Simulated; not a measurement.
Reactions of C5H12ClFO2Ti, SMILES `C[O][Ti]([F])([Cl])[O]C(C)(C)C`.

Computed with an electronic-structure code on PBE0-D4/def2-TZVP structures; ΔE is electronic, products minus reactants. CCSD(T)/CBS adds triple-zeta CCSD(T) − MP2 to the extrapolated MP2 energy (def2 sets, frozen cores). This one scheme is used for every species. Functionals use def2-TZVPP. For Se, Ti outer-core shells are correlated without core-valence functions, which leaves a few kJ/mol of doubt a bond. Scalar relativity is left out up to krypton. One conformer a species, not always the lowest.

```csv
reaction,CCSD(T)/CBS(def2) (eV)
`C[O][Ti]([F])([Cl])[O]C(C)(C)C` + `CC(C)(C)N` → `C[O][Ti]([F])([Cl])[NH]C(C)(C)C` + `CC(C)(C)O`,0.58
`C[O][Ti]([F])([Cl])[O]C(C)(C)C` + H₂S → `C[O][Ti]([F])([SH])[Cl]` + `CC(C)(C)O`,0.58
`C[O][Ti]([F])([Cl])[O]C(C)(C)C` + `[AlH2][SH]` → `C[O][Ti]([F])([SH])[Cl]` + `CC(C)(C)[O][AlH2]`,?
`C[O][Ti]([F])([Cl])[O]C(C)(C)C` + H₂Se → `C[O][Ti]([F])([Cl])[SeH]` + `CC(C)(C)O`,0.47
```

(1) Fill in the missing values. (Estimate.)

Largest T1 diagnostic: 0.024, for `C[O][Ti]([F])([SH])[Cl]`.

## Answers

(1) The program gave: `C[O][Ti]([F])([Cl])[O]C(C)(C)C` + `[AlH2][SH]` → `C[O][Ti]([F])([SH])[Cl]` + `CC(C)(C)[O][AlH2]`: +0.41 eV.

Wall times of runs on species here: PBE0-D4/def2-TZVP relaxation (10 runs), 0.6 s to 2.8 min each. They ran on 2 to 6 threads of AMD EPYC 7R13 or Arm Neoverse V1 (where recorded), plus one NVIDIA H100 GPU for 5 of the runs. Some shared hosts and GPUs; development build.
